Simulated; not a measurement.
Reactions of `CC[SiH2]S`.

Gas-phase electronic energies from the program, PBE0-D4/def2-TZVP geometries. CCSD(T)/CBS adds triple-zeta CCSD(T) − MP2 to the extrapolated MP2 energy (def2 sets, frozen cores). This one scheme is used for every species. For Br outer-core shells are correlated without core-valence functions, which leaves a few kJ/mol of doubt a bond. Scalar relativity is left out up to krypton. Each species was taken in one conformer, which may not be the lowest. Close contacts that the SMILES don't draw, and that count in the energies: S···Al 2.50 Å in `N[SiH2][AlH][SiH2]S`.

Problem. Order these by ΔE at CCSD(T)/CBS, lowest first. (Best estimate.)
A. `CC[SiH2]S` + HBr → `CC[SiH2]Br` + H₂S
B. `CC[SiH2]S` + `OC1=CC1` → `S[SiH2]C1=CC1` + `CCO`
C. `CC[SiH2]S` + `CCC(C)C(=O)O` → `CCOC(=O)C(C)CC` + `[SiH3]S`
D. `CC[SiH2]S` + `N[SiH2][AlH2]` → `N[SiH2][AlH][SiH2]S` + `CC`
E. `CC[SiH2]S` + `N[SiH2]OCO` → `OCO[SiH2]S` + `CC[SiH2]N`
F. `CC[SiH2]S` + CH₃NH₂ → `CC[SiH2]C` + `NS`
G. `CC[SiH2]S` + H₂O → `O[SiH2]S` + `CC`
H. `CC[SiH2]S` + `[OH][AlH2]` → `[AlH2][O][SiH2]S` + `CC`

Solution. H (-126.8 kJ/mol), G (-101.6 kJ/mol), A (-40.8 kJ/mol), D (-31.7 kJ/mol), B (-16.4 kJ/mol), E (+8.5 kJ/mol), C (+66.6 kJ/mol), F (+82.7 kJ/mol).

Largest T1 diagnostic: 0.013, for `CCC(C)C(=O)O`.

Wall-clock times of runs on species here: PBE0-D4/def2-TZVP vibrational analysis (18 runs), 0.8 s to 3.9 min each. They ran on 2 to 4 threads of various AMD EPYC, Arm Neoverse and Intel Xeon processors (where recorded). Some shared hosts; development build.
